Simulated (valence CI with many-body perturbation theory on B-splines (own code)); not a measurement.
Cm XC: what each term of the Hamiltonian does

Computed by valence CI with perturbative core correlation (CI+MBPT): five valence electrons over a frozen Dirac-Fock core [He], a basis of 9 s, 9 p, 8 d, 6 f, 3 g, 1 h functions for each j, with the one-electron correlation potential Σ1 (screened to all orders), the two-electron term Σ2, the three-electron term Σ3, Breit, model QED; selected single and double excitations, second order for the rest (own B-spline code, finite nucleus).

The last digits are not significant, and no measured levels were compared; by estimate large intervals hold to a few tenths of a per cent, small ones and those within an open d or f shell to about a per cent. Among the levels kept, up to 1400 cm⁻¹ of a level comes from second order outside the variational space, and about a tenth of that is noise between levels of different J, which matters for small intervals.

Each rung adds one term. CI alone is the Dirac-Coulomb CI over the frozen core; QED comes last and gives the full result, which names the levels. Energies are above (2s^2 2p1/2^2 2p3/2) J=3/2 on the same rung, in × 10³ cm⁻¹.

Levels are named by their leading jj configuration (3d3/2^4 stands for four electrons in 3d with j = 3/2), which in mixed levels can hold well under half, so a name can repeat and another be missing. Letters in brackets count levels of one name in rising energy.

```csv
Level,CI alone,+ Σ1,+ Σ2,+ Σ3,+ Breit,Full
(2s^2 2p1/2 2p3/2^2) J=3/2,39852,39856,39857,39856,39362,39378
(2s^2 2p1/2 2p3/2^2) J=5/2,40195,40200,40200,40199,39521,39537
(2s^2 2p1/2 2p3/2^2) J=1/2,40640,40644,40646,40644,40204,40220
(2s 2p1/2^2 2p3/2^2) J=5/2,44308,44307,44304,44302,44063,43706
(2s 2p1/2^2 2p3/2^2) J=1/2,45372,45372,45368,45365,45327,44969
(2s 2p1/2^2 2p3/2^2) J=3/2,45499,45499,45493,45490,45340,44982
(2s^2 2p3/2^3) J=3/2,80688,80697,80699,80696,79741,79770
(2s 2p1/2 2p3/2^3) J=3/2 [a],84424,84428,84427,84424,83816,83473
(2s 2p1/2 2p3/2^3) J=5/2,84981,84984,84983,84979,84162,83820
(2s 2p1/2 2p3/2^3) J=1/2,85652,85655,85652,85648,85047,84704
(2s 2p1/2 2p3/2^3) J=3/2 [b],85770,85773,85770,85766,85066,84722
(2p1/2^2 2p3/2^3) J=3/2,90490,90488,90480,90475,90212,89498
(2s^2 2p1/2^2 3s) J=1/2,117861,117863,117865,117863,117741,117792
(2s^2 2p1/2^2 3p1/2) J=1/2,119176,119176,119178,119176,119167,119109
(2s 2p3/2^4) J=1/2,125791,125799,125799,125794,124755,124427
(2p1/2 2p3/2^4) J=1/2,130751,130755,130750,130744,129989,129286
(2s^2 2p1/2^2 3p3/2) J=3/2,131065,131067,131067,131065,130906,130855
(2s^2 2p1/2^2 3d3/2) J=3/2,132064,132066,132067,132065,131906,131835
(2s^2 2p1/2^2 3d5/2) J=5/2,134886,134888,134890,134888,134664,134599
```

Question: How does the ionisation energy move along the ladder, and which term matters most?

Answer: CI alone 29173, + Σ1 29174, + Σ2 29174, + Σ3 29174, + Breit 29145, + QED 29136 eV. The largest step is Breit, -29 eV. NIST lists 29100 ± 300 eV (theoretical).

The calculation behind this took 2.7 min of wall time on one thread of AMD EPYC 7R43 (Zen 3). The host was shared, so the time is rough.
